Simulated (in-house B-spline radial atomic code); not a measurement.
Cf³⁺: [Xe] 4f14 5d9 5f9 6s2 6p6 9g1 (an excited or competing configuration)

All numbers are computed (Dirac-Hartree-Fock, average of configuration; Fermi nucleus of rms radius 5.84348 fm) with an all-electron radial atomic-structure program (B-spline basis), not measured.

Effective charges: Z_r = [3n² - l(l+1)]/(2<r>) from the radius, Z_e = n√(-2ε) from the energy, and Slater's rules. Values are occupation-weighted means over j. An effective charge above Z reflects the relativistic contraction of the inner shells.

```
shell  electrons   ε (eV)  <r> (bohr)     Z_r    Z_e  Slater
   1s          2  -136030      0.0124  120.96  99.99   97.70
   2s          2   -26279     0.05115  117.31  87.90   93.85
   2p          6   -21860     0.04843  103.25  80.17   93.85
   3s          2  -6894.7      0.1335  101.13  67.53   86.75
   3p          6  -5651.1      0.1381   90.48  61.14   86.75
   3d         10  -4450.9      0.1279   82.07  54.26   76.85
   4s          2  -1905.3      0.2885   83.19  47.34   70.25
   4p          6  -1488.1      0.3104   74.09  41.83   70.25
   4d         10  -1036.3      0.3241   64.80  34.91   58.85
   4f         14  -604.67      0.3154   57.07  26.67   47.45
   5s          2  -487.69      0.5925   63.29  29.94   40.35
   5p          6  -349.78      0.6625   55.09  25.35   40.35
   5d          9  -193.89      0.7712   44.73  18.87   27.20
   6s          2  -110.93       1.286   42.00  17.13   13.45
   6p          6  -72.658       1.536   34.50  13.87   13.45
   5f          9  -56.486       1.061   29.69  10.19   18.20
   9g          1  -2.6998        27.7    4.03   4.01       -
```

The least bound orbital is 9g7/2 at -2.699 eV, and it is also the most diffuse (<r> = 27.7 bohr). The part-filled 5d shell lies below the filled 6p shell in orbital energy.

Spin-orbit splittings of the orbital energies (j = l + 1/2 above j = l - 1/2 when positive): 2p 5271 eV, 3p 1246 eV, 3d 241.4 eV, 4p 339.1 eV, 4d 61.23 eV, 4f 16.57 eV, 5p 86.07 eV, 5d 13.21 eV, 6p 16.4 eV, 5f 1.904 eV, 9g -0.0008159 eV.

For the 1s electron the small component carries 14.8 % of the norm, the zero-frequency Breit interaction raises the level by 639.3 eV, self-energy by 455.3 eV, and vacuum polarisation lowers it by 125.2 eV.

The density falls to 0.001 bohr⁻³ at 3.241 bohr; Σ<r²> = 911.36 bohr² gives, by the non-relativistic formula and without the paramagnetism of open shells, a Langevin diamagnetic susceptibility of -721.8×10⁻⁶ cm³/mol.

Time and hardware: the calculation behind this needed 7.9 s (wall time) on one thread (processor not recorded).
